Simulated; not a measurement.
```yaml
crystal:
  periodic: [false, false, false]
  atoms:
    - {symbol: Mo, position_ang: [0.602419, -0.883068, 0.922201]}
    - {symbol: O, position_ang: [-0.780950, -2.087297, 1.367899]}
    - {symbol: C, position_ang: [-2.065425, -2.391206, 0.891668]}
    - {symbol: O, position_ang: [1.078696, 0.327339, 2.299599]}
    - {symbol: C, position_ang: [0.962634, 1.703672, 2.533611]}
    - {symbol: O, position_ang: [2.059600, -1.610048, -0.031963]}
    - {symbol: C, position_ang: [2.513365, -1.618256, -1.359522]}
    - {symbol: Mo, position_ang: [-0.358961, 0.415404, -0.588233]}
    - {symbol: O, position_ang: [0.995864, 1.643873, -1.075542]}
    - {symbol: C, position_ang: [2.322434, 1.916981, -0.708008]}
    - {symbol: O, position_ang: [-0.766527, -0.941488, -1.878485]}
    - {symbol: C, position_ang: [-1.422054, -0.581268, -3.074987]}
    - {symbol: O, position_ang: [-1.840245, 1.163517, 0.322049]}
    - {symbol: C, position_ang: [-2.387399, 1.120391, 1.613901]}
    - {symbol: H, position_ang: [-2.010848, -3.146599, 0.088192]}
    - {symbol: H, position_ang: [-2.673709, -2.801648, 1.717223]}
    - {symbol: H, position_ang: [-2.577730, -1.498511, 0.485933]}
    - {symbol: H, position_ang: [0.462229, 2.233150, 1.698875]}
    - {symbol: H, position_ang: [1.964023, 2.149410, 2.674524]}
    - {symbol: H, position_ang: [0.380000, 1.883051, 3.455378]}
    - {symbol: H, position_ang: [3.613605, -1.718472, -1.369701]}
    - {symbol: H, position_ang: [2.238664, -0.690634, -1.896799]}
    - {symbol: H, position_ang: [2.079859, -2.471548, -1.910645]}
    - {symbol: H, position_ang: [2.733954, 1.144483, -0.030123]}
    - {symbol: H, position_ang: [2.381390, 2.895914, -0.199169]}
    - {symbol: H, position_ang: [2.957920, 1.965308, -1.610282]}
    - {symbol: H, position_ang: [-2.381530, -1.122688, -3.157123]}
    - {symbol: H, position_ang: [-1.641345, 0.505001, -3.144040]}
    - {symbol: H, position_ang: [-0.797115, -0.853004, -3.944418]}
    - {symbol: H, position_ang: [-1.899356, 0.355093, 2.247337]}
    - {symbol: H, position_ang: [-3.465846, 0.889756, 1.554889]}
    - {symbol: H, position_ang: [-2.277608, 2.103381, 2.105750]}
basis:
  gaussian: {orbitals: def2-TZVP, initial_orbitals: start.molden}
hamiltonian: {xc: pbe0, dispersion: d4}
scf: {omitted_lower_state_checks: [starts]}
output: {orbitals: {seedname: orbitals}}
```

The file start.molden holds the orbitals of an earlier run on this structure, at another level or in another basis.

```sh
$ dft run in.yaml --threads 4 --pin off --events-out ev --progress --plain --max-ram 6963MiB
```

**Question.** Does this run fit into the memory that it is given?

**Answer.** No. It has 560 basis functions, and the program plans for 7.02 GiB where 6.79 GiB are given.

Timing: the PBE0-D4/def2-TZVP single point behind this (32 atoms in its input) lasted 7 s of wall time on 4 threads of AMD EPYC 9R45. The host was shared, so the time is rough. The program was a development build.
